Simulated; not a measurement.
Rb+, 36 electrons, occupied as [Ar] 3d10 4s2 4p4 4f2 (not the ground configuration).

All-electron calculation, scalar-relativistic Kohn-Sham, RPBE, spin-polarised, spherical densities, finite nucleus; open shells are filled with parallel spins first (spin-orbit coupling, left out, can overturn this in heavy ions); Fermi nuclear charge, rms radius 4.2036 fm. Program: a radial shooting solver on a logarithmic mesh with Libxc functionals.

Energy parts (hartree):
part                       energy
total                 -2979.31156
kinetic                3051.37020
electron-nucleus      -7148.80308
Hartree                1218.24589
exchange-correlation   -100.12457

Orbitals (lengths in bohr, moments of r in powers of bohr; <r^-3> diverges for s and p1/2):
| orbital | occ. | eigenvalue (hartree) | <r^-3> |
|---|---|---|---|
| 1s up | 1 | -553.4926 | - |
| 1s down | 1 | -553.4851 | - |
| 2s up | 1 | -74.76514 | - |
| 2s down | 1 | -74.76102 | - |
| 2p up | 3 | -66.37837 | 1644 |
| 2p down | 3 | -66.37106 | 1644 |
| 3s up | 1 | -11.89991 | - |
| 3s down | 1 | -11.89134 | - |
| 3p up | 3 | -9.20898 | 249.4 |
| 3p down | 3 | -9.19914 | 249.4 |
| 3d up | 5 | -4.76228 | 30.97 |
| 3d down | 5 | -4.75025 | 31.04 |
| 4s up | 1 | -2.02596 | - |
| 4s down | 1 | -1.93589 | - |
| 4p up | 3 | -1.39163 | 29.28 |
| 4p down | 1 | -1.30209 | 29.18 |
| 4d up | 0 | -0.53310 | 2.072 |
| 4d down | 0 | -0.47164 | 1.809 |
| 5s up | 0 | -0.46687 | - |
| 5s down | 0 | -0.44592 | - |
| 4f up | 2 | -0.12360 | 0.01250 |

The highest occupied level is 4f up at -3.363 eV. The configuration is held as typed, so some empty levels lie below it. The electron density at the nucleus is 5.584e+04 e/bohr^3 (large components only). Summed over all electrons, <r^2> = 111.1 bohr^2, which gives a Langevin (diamagnetic) susceptibility term of -88 x 10^-6 cm^3/mol. The density falls to 0.001 e/bohr^3 at r = 5.48 bohr.

Time and hardware: the calculation behind this needed 0.33 s (wall time) on one thread (processor not recorded).
